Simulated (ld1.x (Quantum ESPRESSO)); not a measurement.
# Cf (Z = 98), ultrasoft: configuration errors across variants

```
Element                 : Cf (Z = 98)
Generator               : ld1.x (Quantum ESPRESSO) 7.5
Type                    : ultrasoft
Functional              : PBE
Relativity              : scalar-relativistic
Frozen core             : [Xe] 4f14 5d10
Valence charge          : 20
Reference configuration : 5f10 6s2 6p6 6d0 7s0.5 7p0 (charge +1.5)
Partial waves           : 6s (bound): rcut 1.65, rcutus 1.95 bohr; 7s (bound): rcut 1.65, rcutus 1.95 bohr; 6p (bound): rcut 2.45, rcutus 2.95 bohr; 7p (bound, empty): rcut 2.45, rcutus 2.95 bohr; 6d (bound, empty): rcut 1.80, rcutus 2.45 bohr; 6d channel at 3.1 Ry: rcut 1.80, rcutus 2.45 bohr; 5f (bound): rcut 0.85, rcutus 1.05 bohr; 5f channel at 4 Ry: rcut 0.85, rcutus 1.05 bohr
Local potential         : all-electron potential smoothed inside 2.95 bohr (lloc = -1)
Core correction         : none
Augmentation charge     : PSQ, inside the norm-conserving radii
```

All-electron excitation energies from the reference (eV): (1) 5f10 6s2 6p6 6d0 7s2 7p0 -11.998; (2) 5f10 6s2 6p6 6d0 7s1 7p0 -5.406; (3) 5f10 6s2 6p6 6d0 7s0 7p0 6.924; (4) 5f10 6s2 6p6 6d0 7s1.5 7p0 -9.375; (5) 5f10 6s2 6p6 6d0 7s1 7p1 -8.743; (6) 5f10 6s2 6p6 6d0.5 7s1.5 7p0 -10.394.

Errors AE − PS in meV (a dash: test not solved or not reliable):

| change | (1) | (2) | (3) | (4) | (5) | (6) | bound ghosts |
| --- | --- | --- | --- | --- | --- | --- | --- |
| base | -19 | -2.4 | -17 | -11 | -18 | -10 | none |
| waves 6p (bound): rcut 1.90, rcutus 2.02 bohr; 7p (bound): rcut 1.90, rcutus 2.02 bohr | +26 | +7.9 | -0.1 | +19 | +7.0 | +6.9 | none |
| waves 6p (bound): rcut 2.24, rcutus 2.38 bohr; 7p (bound): rcut 2.24, rcutus 2.38 bohr | +6.1 | +2.8 | -8.6 | +4.6 | +4.1 | 0.0 | none |
| waves 6p (bound): rcut 2.45, rcutus 2.86 bohr; 7p (bound): rcut 2.45, rcutus 2.86 bohr | -12 | -1.0 | -15 | -6.7 | -10 | -7.3 | none |
| waves 6p (bound): rcut 2.45, rcutus 3.46 bohr; 7p (bound): rcut 2.45, rcutus 3.46 bohr | – | – | – | – | – | – | none |
| waves 6p (bound): rcut 2.45, rcutus 3.78 bohr; 7p (bound): rcut 2.45, rcutus 3.78 bohr | -23 | -3.2 | -19 | -13 | – | – | none |

**Question.** Give the same row for: waves 6p (bound): rcut 2.45, rcutus 4.32 bohr; 7p (bound): rcut 2.45, rcutus 4.32 bohr.

**Answer.** –, –, –, –, –, –; bound ghosts: none.

Timing: 7 timed runs behind this took 1.5 to 2.9 s of wall time each (median 2.8 s), on one thread (processor not recorded).
